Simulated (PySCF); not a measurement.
PySCF was given this input:
```python
from pyscf import gto, scf, dft

mol = gto.M(
    atom='''
C    -1.700271   -0.019340   -0.013370
I     0.277372    0.003155    0.002181
H    -2.260058    0.918110   -0.044799
H    -2.239016   -0.969285    0.009421
''',
    basis='def2-tzvpd',
    ecp={'I': 'def2-tzvpd'},
    charge=1,
    spin=0,
    verbose=4,
)

mf = dft.RKS(mol)
mf.xc = 'b3lyp'
mf = mf.density_fit(auxbasis='def2-universal-jkfit')
mf.kernel()
mf.analyze()
```

**Question.** Estimate the HOMO energy that DF-B3LYP/def2-TZVPD (PySCF) returns for this input.

**Answer.** -14.12 eV

**Question.** What is the computed nuclear repulsion energy (DF-B3LYP/def2-TZVPD)?

**Answer.** 56.0345 Eh
